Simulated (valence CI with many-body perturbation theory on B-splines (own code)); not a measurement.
# Ts LXXXV: calculated level list

Computed by relativistic CI+MBPT: five valence electrons over a frozen Dirac-Fock core [Ar] 3d10, radial functions for each j: 11 s, 11 p, 10 d, 8 f, 5 g, 2 h, with the one-electron correlation potential Σ1 (screened to all orders), the two-electron term Σ2, the three-electron term Σ3, Breit, model QED; selected single and double excitations, second order for the rest, scaled by the run's own slope (own B-spline code, finite nucleus).

No measured spectrum was set against this ion. As an estimate, large intervals hold to a few tenths of a per cent, small ones and those within an open d or f shell to about a per cent. Among the levels kept, up to 2300 cm⁻¹ of a level comes from second order outside the variational space, and about a tenth of that is noise between levels of different J, which matters for small intervals. The start configuration was taken from a lighter ion of the sequence.

Levels 1 to 45 of 154, with energies above the lowest level, (4s^2 4p1/2^2 4p3/2) J=3/2. "Leading %" is the weight of the configuration and term that name the level; weights of strongly mixed levels are sums over their largest components and can fall short. In the jj column 3d3/2^4 stands for four electrons in 3d with j = 3/2.

```tsv
No.	Configuration	Term	J	E (eV)	Leading %	Leading jj	g	Second component
1	4s²4p³	²P°	3/2	0.0	50	4s^2 4p1/2^2 4p3/2 (100 %)	1.322	28 % 4s²4p³ ²D°
2	4s²4p²4d	²D	3/2	319.5	44	4s^2 4p1/2^2 4d3/2 (100 %)	0.780	32 % 4s²4p²4d ⁴F
3	4s²4p²4d	²D	5/2	545.2	37	4s^2 4p1/2^2 4d5/2 (100 %)	1.187	18 % 4s²4p²4d ⁴D
4	4s²4p²4f	²F°	5/2	881.9	42	4s^2 4p1/2^2 4f5/2 (100 %)	0.841	29 % 4s²4p²4f ⁴G°
5	4s²4p²4f	²F°	7/2	955.4	38	4s^2 4p1/2^2 4f7/2 (100 %)	1.129	17 % 4s²4p²4f ⁴F°
6	4s²4p³	⁴S°	3/2	1230.8	55	4s^2 4p1/2 4p3/2^2 (100 %)	1.453	44 % 4s²4p³ ²D°
7	4s²4p³	²D°	5/2	1239.6	100	4s^2 4p1/2 4p3/2^2 (100 %)	1.182	
8	4s²4p³	²P°	1/2	1253.0	100	4s^2 4p1/2 4p3/2^2 (100 %)	0.640	
9	4s4p⁴	⁴P	5/2	1455.0	66	4s 4p1/2^2 4p3/2^2 (98 %)	1.450	32 % 4s4p⁴ ²D
10	4s4p⁴	²S	1/2	1483.9	63	4s 4p1/2^2 4p3/2^2 (95 %)	1.988	22 % 4s4p⁴ ⁴P
11	4s4p⁴	²P	3/2	1485.3	49	4s 4p1/2^2 4p3/2^2 (91 %)	1.177	31 % 4s4p⁴ ²D
12	4s²4p²4d	⁴F	5/2	1547.2	46	4s^2 4p1/2 4p3/2 4d3/2 (99 %)	0.956	44 % 4s²4p²4d ²F
13	4s²4p²4d	⁴F	3/2	1549.4	40	4s^2 4p1/2 4p3/2 4d3/2 (98 %)	0.881	26 % 4s²4p²4d ⁴D
14	4s²4p²4d	⁴D	1/2	1549.6	80	4s^2 4p1/2 4p3/2 4d3/2 (99 %)	0.187	13 % 4s²4p²4d ²P
15	4s²4p²4d	²G	7/2	1557.3	58	4s^2 4p1/2 4p3/2 4d3/2 (100 %)	1.000	25 % 4s²4p²4d ²F
16	4s²4p²4d	²D	5/2	1585.8	39	4s^2 4p1/2 4p3/2 4d3/2 (98 %)	1.129	24 % 4s²4p²4d ²F
17	4s²4p²4d	²D	3/2	1590.0	37	4s^2 4p1/2 4p3/2 4d3/2 (92 %)	1.177	27 % 4s²4p²4d ²P
18	4s²4p²4d	²P	1/2	1591.7	40	4s^2 4p1/2 4p3/2 4d3/2 (96 %)	1.662	32 % 4s²4p²4d ⁴P
19	4s²4p²4d	⁴D	7/2	1757.8	49	4s^2 4p1/2 4p3/2 4d5/2 (100 %)	1.300	35 % 4s²4p²4d ⁴F
20	4s²4p²4d	²G	9/2	1768.2	66	4s^2 4p1/2 4p3/2 4d5/2 (100 %)	1.171	34 % 4s²4p²4d ⁴F
21	4s4p³4d	⁴D°	5/2	1770.9	29	4s 4p1/2^2 4p3/2 4d3/2 (99 %)	1.227	16 % 4s4p³4d ⁶D°
22	4s4p³4d	⁴D°	3/2	1771.8	30	4s 4p1/2^2 4p3/2 4d3/2 (99 %)	1.226	18 % 4s4p³4d ⁶D°
23	4s²4p²4d	²P	3/2	1771.8	49	4s^2 4p1/2 4p3/2 4d5/2 (99 %)	1.312	22 % 4s²4p²4d ⁴P
24	4s4p³4d	⁴P°	1/2	1772.8	48	4s 4p1/2^2 4p3/2 4d3/2 (99 %)	2.239	23 % 4s4p³4d ⁶D°
25	4s²4p²4d	²F	5/2	1775.5	39	4s^2 4p1/2 4p3/2 4d5/2 (100 %)	1.095	33 % 4s²4p²4d ²D
26	4s4p³4d	²F°	7/2	1781.7	28	4s 4p1/2^2 4p3/2 4d3/2 (99 %)	1.200	22 % 4s4p³4d ⁴F°
27	4s²4p²4d	⁴P	5/2	1791.3	43	4s^2 4p1/2 4p3/2 4d5/2 (99 %)	1.296	35 % 4s²4p²4d ²D
28	4s²4p²4d	²F	7/2	1795.4	69	4s^2 4p1/2 4p3/2 4d5/2 (99 %)	1.134	18 % 4s²4p²4d ⁴F
29	4s4p³4d	²D°	3/2	1798.7	35	4s 4p1/2^2 4p3/2 4d3/2 (94 %)	1.005	14 % 4s4p³4d ⁴D°
30	4s²4p²4d	²D	3/2	1800.4	60	4s^2 4p1/2 4p3/2 4d5/2 (100 %)	0.934	23 % 4s²4p²4d ²P
31	4s²4p²4d	²P	1/2	1802.0	55	4s^2 4p1/2 4p3/2 4d5/2 (99 %)	1.218	38 % 4s²4p²4d ²S
32	4s4p³4d	²F°	5/2	1805.6	37	4s 4p1/2^2 4p3/2 4d3/2 (97 %)	0.926	20 % 4s4p³4d ⁴G°
33	4s4p³4d	⁴D°	1/2	1807.8	44	4s 4p1/2^2 4p3/2 4d3/2 (96 %)	0.539	31 % 4s4p³4d ²P°
34	4s²4p4d²	⁴G°	5/2	1873.7	48	4s^2 4p1/2 4d3/2^2 (96 %)	0.755	36 % 4s²4p4d² ²F°
35	4s²4p4d²	²P°	1/2	1909.6	49	4s^2 4p1/2 4d3/2^2 (96 %)	0.638	34 % 4s²4p4d² ⁴D°
36	4s²4p4d²	²D°	3/2	1917.8	41	4s^2 4p1/2 4d3/2^2 (94 %)	0.804	30 % 4s²4p4d² ⁴F°
37	4s4p³4d	⁴F°	9/2	1978.2	52	4s 4p1/2^2 4p3/2 4d5/2 (99 %)	1.321	24 % 4s4p³4d ⁶D°
38	4s4p³4d	²D°	5/2	1996.9	30	4s 4p1/2^2 4p3/2 4d5/2 (98 %)	1.355	21 % 4s4p³4d ⁴D°
39	4s4p³4d	²F°	7/2	2005.5	31	4s 4p1/2^2 4p3/2 4d5/2 (97 %)	1.251	19 % 4s4p³4d ⁴D°
40	4s4p³4d	²D°	3/2	2008.7	37	4s 4p1/2^2 4p3/2 4d5/2 (97 %)	1.105	17 % 4s4p³4d ⁴D°
41	4s4p³4d	⁴D°	7/2	2016.8	34	4s 4p1/2^2 4p3/2 4d5/2 (94 %)	1.214	28 % 4s4p³4d ²F°
42	4s4p³4d	²P°	1/2	2028.5	50	4s 4p1/2^2 4p3/2 4d5/2 (98 %)	0.742	22 % 4s4p³4d ⁴D°
43	4s4p³4d	²P°	3/2	2032.0	33	4s 4p1/2^2 4p3/2 4d5/2 (94 %)	1.323	14 % 4s4p³4d ²D°
44	4s4p³4d	²D°	5/2	2036.6	36	4s 4p1/2^2 4p3/2 4d5/2 (94 %)	1.106	22 % 4s4p³4d ²F°
45	4s²4p4d²	⁴G°	7/2	2087.0	40	4s^2 4p1/2 4d3/2 4d5/2 (80 %)	0.996	13 % 4s²4p4d² ²G°
```

The ionisation energy to 4s²4p² ³P0 of the next ion comes out as 7410.7 eV. All 154 levels together are meant to be complete up to 2735.3 eV.

Timing: the calculation behind this took 4.7 min (wall time) on one thread of Arm Neoverse V1. The host was shared, so the time is rough.
